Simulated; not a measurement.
Consider the formal exchange of groups at a C–B bond: `ClBCCl` + `N=CF` → `N=C(F)CCl` + `BCl`.

Isolated molecules relaxed with PBE0-D4/def2-TZVP; ΔE leaves out vibrations. CCSD(T)/CBS is the MP2 limit (def2-TZVPP, def2-QZVPP) plus CCSD(T) − MP2 in def2-TZVPP, frozen cores. This one scheme is used for every species. DFT in def2-TZVPP. One conformer a species, not always the lowest.

| level | ΔE (eV) |
| --- | --- |
| BHLYP-D4 | 0.25 |
| CAM-B3LYP | 0.24 |
| CCSD(T)/def2-SVP | 0.22 |
| CCSD/def2-TZVPP | 0.25 |

Q: What does CCSD(T)/CBS give? (Best estimate.)

A: The calculation gave: +0.26 eV. The listed levels differ from it by -0.01, -0.02, -0.04, -0.01 eV.

Q: What do rigid-rotor, harmonic-oscillator terms from PBE0-D4/def2-TZVP frequencies (298.15 K, 1 bar) make of the CCSD(T)/CBS value? (Best estimate.)

A: the program gave: ΔZPE = -0.04 eV, ΔH = +0.22 eV, ΔS = -16 J/(mol·K), ΔG = +0.26 eV.

Largest T1 diagnostic among the species: 0.013.

In def2-TZVPP, CCSD(T) changes the Hartree–Fock value by +0.05 eV (the triples alone add +0.01 eV) and MP2 changes it by +0.05 eV. Leaving LDA and LC-ωPBE aside and taking each functional with its dispersion term where it has one, the values, not all of them listed here, spread over 0.08 eV, from ωB97X-V to BLYP-D4. LDA lies −0.05 eV from PBE without D4. From BLYP to BHLYP (50 % exact exchange), in def2-TZVPP and without D4, ΔE moves by −0.06 eV.

CCSD(T)/CBS has its own doubt, a few kJ/mol and more with outer-core shells, so smaller differences from it don't rank the levels.

Wall-clock times of runs on species here (4 to 8 atoms): CCSD(T)/def2-SVP single point (4 runs), 0.25 to 4.9 s each; BHLYP-D4/def2-TZVPP single point (4 runs), 0.6 to 3.7 s each; MP2/def2-QZVPP single point (2 runs), 15 to 24 s each; CCSD(T)/def2-QZVPP single point (2 runs), 6.5 s to 5.7 min each. They ran on 2 threads of Arm Neoverse V1 or Arm Neoverse V2 (where recorded). Some hosts were shared with other jobs. The program was a development build.
